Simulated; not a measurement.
All-electron atom: Fm in [Rn] 5f12 7s2.

Calculated with a radial shooting solver on a logarithmic mesh with Libxc functionals: Dirac Kohn-Sham, SOGGA, spin-unpolarised, spherical densities, point nucleus; open shells are shared between the two j in proportion to 2j + 1.

Energy parts (hartree):
total: -34914.1863
kinetic: 45280.5084
electron-nucleus: -92504.7881
Hartree: 12862.6372
exchange-correlation: -552.5438

Orbitals (lengths in bohr, moments of r in powers of bohr):
1s1/2: occ. 2; eigenvalue (hartree) -5237.600; <1/r> 144.9; <r> 0.01197
2s1/2: occ. 2; eigenvalue (hartree) -1010.495; <1/r> 37.35; <r> 0.04937
2p1/2: occ. 2; eigenvalue (hartree) -976.3497; <1/r> 37.15; <r> 0.03949
2p3/2: occ. 4; eigenvalue (hartree) -761.2403; <1/r> 25.12; <r> 0.05090
3s1/2: occ. 2; eigenvalue (hartree) -261.5608; <1/r> 13.40; <r> 0.1292
3p1/2: occ. 2; eigenvalue (hartree) -246.1547; <1/r> 13.27; <r> 0.1208
3p3/2: occ. 4; eigenvalue (hartree) -195.5047; <1/r> 10.07; <r> 0.1412
3d3/2: occ. 4; eigenvalue (hartree) -172.1651; <1/r> 9.976; <r> 0.1211
3d5/2: occ. 6; eigenvalue (hartree) -162.4514; <1/r> 9.395; <r> 0.1270
4s1/2: occ. 2; eigenvalue (hartree) -69.68353; <1/r> 5.743; <r> 0.2788
4p1/2: occ. 2; eigenvalue (hartree) -62.60022; <1/r> 5.618; <r> 0.2760
4p3/2: occ. 4; eigenvalue (hartree) -48.84688; <1/r> 4.522; <r> 0.3149
4d3/2: occ. 4; eigenvalue (hartree) -37.91722; <1/r> 4.351; <r> 0.3085
4d5/2: occ. 6; eigenvalue (hartree) -35.48075; <1/r> 4.146; <r> 0.3196
4f5/2: occ. 6; eigenvalue (hartree) -21.07260; <1/r> 3.908; <r> 0.3023
4f7/2: occ. 8; eigenvalue (hartree) -20.39587; <1/r> 3.831; <r> 0.3076
5s1/2: occ. 2; eigenvalue (hartree) -15.97485; <1/r> 2.606; <r> 0.5667
5p1/2: occ. 2; eigenvalue (hartree) -13.06345; <1/r> 2.488; <r> 0.5840
5p3/2: occ. 4; eigenvalue (hartree) -9.49581; <1/r> 2.067; <r> 0.6659
5d3/2: occ. 4; eigenvalue (hartree) -5.30093; <1/r> 1.848; <r> 0.7281
5d5/2: occ. 6; eigenvalue (hartree) -4.77486; <1/r> 1.764; <r> 0.7562
6s1/2: occ. 2; eigenvalue (hartree) -2.19379; <1/r> 1.078; <r> 1.254
6p1/2: occ. 2; eigenvalue (hartree) -1.33514; <1/r> 0.9509; <r> 1.402
6p3/2: occ. 4; eigenvalue (hartree) -0.79645; <1/r> 0.7615; <r> 1.697
5f5/2: occ. 5.14286; eigenvalue (hartree) -0.21559; <1/r> 1.228; <r> 1.104
7s1/2: occ. 2; eigenvalue (hartree) -0.14672; <1/r> 0.3263; <r> 3.838
5f7/2: occ. 6.85714; eigenvalue (hartree) -0.14373; <1/r> 1.183; <r> 1.155

The highest occupied level is 5f7/2 at -3.911 eV. Summed over all electrons, <r^2> = 87.77 bohr^2, which gives a Langevin (diamagnetic) susceptibility term of -69.5 x 10^-6 cm^3/mol. The density falls to 0.001 e/bohr^3 at r = 5.01 bohr. For comparison, the ionisation energy in NIST's Atomic Spectra Database is 6.5 eV (semi-empirical). In exact Kohn-Sham theory the highest level is minus the ionisation energy, but local and semilocal functionals leave it too shallow, through self-interaction and a potential that decays too fast; potentials with the right tail come closer.

Beside tabulated values, note that spin-unpolarised runs miss the spin-polarisation part of the exchange energy of open shells.

Cost: the run behind this took 0.25 s on one thread (processor not recorded).
